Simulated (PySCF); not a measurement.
Work out the structure from these simulated measurements.

Formula: C4H11NSi.

| Item | Value |
| --- | --- |
| UV, strongest line | among the 10 lowest singlet transitions: S2 at 6.43 eV (193 nm, f = 0.232) [TDDFT PBE0/def2-SVPD] |
| Dipole | 0.94 D [PBE0/def2-SVPD] |
| 13C NMR | chemical shifts (computed TMS as zero) by class: 145.5 (1 C), 141.0 (1 C), 16.8 (1 C), 16.0 (1 C) ppm [GIAO PBE/pcSseg-1] |
| Valence photoelectron | vertical ionisation energy: 8.93 eV [ΔSCF PBE0/def2-SVPD] |
| XPS | Si2p3/2 106.3, C1s 289.5, C1s 290.0, C1s 290.4, C1s 290.6, N1s 404.4, Si1s 1846.2 eV [ΔSCF SCAN, pcX-2 on the ionised atom, pcseg-1 elsewhere, spin-free X2C, 2p3/2 from a spin–orbit splitting computed afterwards within the 2p shell] |
| Rotational structure | rotational constants A, B, C: 5.337, 1.492, 1.300 GHz [PBE0-D3(BJ)/def2-SVP] |

Electronic properties: PySCF, gas phase, density fitting. Levels stand in brackets. Geometry: PBE0-D3(BJ)/def2-SVP, one conformer, isolated molecule. Each NMR value is the plain mean over a class of atoms that symmetry, rotation or inversion makes alike.

Question: Give a SMILES that accounts for the data.

Answer: Numbering: `[CH3:1]/[CH:2]=[C:3](\[CH3:4])[SiH2:5][NH2:6]`. Its formula, C4H11NSi, gives 1 degree of unsaturation: 0 rings and 1 π bond in the structure found. 4 carbons fall into 4 classes; from least to most shielded: alkene CH carbon [C2] (145.5 ppm), fully substituted alkene carbon [C3] (141.0 ppm), allylic carbon [C1] (16.8 ppm), allylic carbon [C4] (16.0 ppm). The core levels belong to: Si2p3/2 106.3 eV, SiH2 silicon [Si5]; C1s 289.5 eV, fully substituted alkene carbon [C3]; C1s 290.0 eV, alkene CH carbon [C2]; C1s 290.4 eV, allylic carbon [C4]; C1s 290.6 eV, allylic carbon [C1]; N1s 404.4 eV, silicon-bound nitrogen [N6]; Si1s 1846.2 eV, SiH2 silicon [Si5]. The first electron is taken from the HOMO, whose largest Löwdin shares are 0.33 on the fully substituted alkene carbon, 0.32 on the alkene CH carbon and 0.07 on each of 2 atoms of one kind (allylic carbon). The optimised geometry has point group C1 and is an asymmetric top. Structure: `C(=C(/C)[SiH2]N)/C`. Computed isomers that give other values at the same levels: `CN1CCC[SiH2]1` (core binding energies: Si2p3/2 106.4, C1s 290.0, C1s 290.6, C1s 291.2, C1s 291.4, N1s 403.9, Si1s 1846.2 eV); `CN([SiH3])C1CC1` (rotational constant A: 4.450 GHz; this holds for the one conformer computed); `CN[C@@H]1CC[SiH2]1` (rotational constant A: 4.709 GHz; this holds for the one conformer computed). The assignments are read from this structure; whether some other isomer fits the data as well wasn't checked.

Conformer computed: `[CH3:1]/[CH:2]=[C:3](\[CH3:4])[SiH2:5][NH2:6]`: C2–C3–Si5–N6 -128°, H–N6–Si5–C3 62°, H–N6–Si5–C3 -155°.

Timing: 7 timed runs behind this (inputs of 17 atoms) took 24 s to 2.7 min of wall time each (median 86 s), on one thread of AMD EPYC 9R45 or Intel Xeon at 2.5 GHz (where recorded). Of these: PBE/pcSseg-1 NMR shielding, 24 s; PBE0-D3(BJ)/def2-SVP geometry optimisation (3 runs), 37 s to 2.7 min each; TDDFT PBE0/def2-SVPD, 2.6 min. This isn't a like-for-like benchmark. Some hosts were shared, so the times are rough.
